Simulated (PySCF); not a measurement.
**Dipole moment and polarisability of methyl ethanesulfonate**

Species: methyl ethanesulfonate, C₃H₈O₃S.
Cartesian coordinates in Å at the GFN2-xTB, normal-mode sample at 600 K level; atoms count from 1:
```xyz
15
C3H8O3S angstrom
C      1.5722    1.1753    0.2911
C      1.4870   -0.4202    0.0201
S     -0.0289   -0.8281   -0.9109
O     -0.3696    0.1963   -1.8060
O     -0.1442   -2.1766   -1.3909
O     -1.0067   -0.7755    0.4305
C     -2.2471   -0.0227    0.2500
H      0.6347    1.3292    0.8577
H      2.4495    1.3413    0.8766
H      1.7875    1.6981   -0.6430
H      2.4447   -0.7217   -0.4815
H      1.3436   -1.1140    0.8749
H     -2.1707    0.5328   -0.6621
H     -2.3308    0.7569    1.0454
H     -3.1459   -0.7627    0.3774
```

Level: CAM-B3LYP/def2-SVPD (PySCF), static field, nuclei fixed, core orbitals frozen in the response. The polarisability tensor in these axes (au):

```
x   77.08  2.90 -0.52
y    2.90 69.29  4.67
z   -0.52  4.67 62.94
```

Q: Diagonalise the tensor; give its mean and Δα, where Δα² is half the sum of the squared differences of the eigenvalues.

A: Principal values 60.27, 70.93 and 78.12 au; mean 69.77 au = 10.34 Å³ = 11.50 × 10⁻⁴⁰ C²·m²/J; Δα = 15.56 au (22 % of the mean).

Q: What is the dipole moment, and where does it point?

A: (1.34, 2.56, 2.97) D, 4.14 D in size, pointing from the negative to the positive side. Measured along this direction, the outermost atoms are O5 at the negative end and H9 at the positive end.

Q: Refractivity n − 1 of an ideal gas of it at 273.15 K and 1 atm, from the electronic α?

A: N = p/kT = 2.6868 × 10¹⁹ cm⁻³, so n − 1 = 2π × N × 10.34 × 10⁻²⁴ cm³ = 1745 × 10⁻⁶ at long wavelengths.

Q: Rayleigh depolarisation ratio (linearly polarised light, static tensor)?

A: ρ = 3Δα²/(45ᾱ² + 4Δα²) = 726.1/(219062 + 968.1) = 0.0033.

Q: Along which axes do the principal values lie, and how far do the nuclei extend along each?

A: Largest value along (0.94, 0.35, 0.07), where the nuclei span 6.00 Å; middle along (-0.34, 0.80, 0.49), 4.29 Å; least along (0.11, -0.48, 0.87), 3.15 Å. The response follows the extents in order.

Q: Give the eigenvalues of the traceless quadrupole moment Θ = ½Σq(3rr − r²1), origin at the centre of nuclear charge.

A: -8.36, -6.54, 14.89 D·Å. The values depend on the origin, since the dipole doesn't vanish. The electronic extent ⟨r²⟩ about the same centre is 871 bohr², a root-mean-square distance of 1.92 Å for the 66 electrons.

This is a thermally displaced structure (GFN2-xTB, normal-mode sample at 600 K), isolated molecule.

Time and hardware: the TDDFT CAM-B3LYP/def2-SVPD run behind this (15 atoms in its input) needed 47 s of wall time on one thread (processor not recorded).
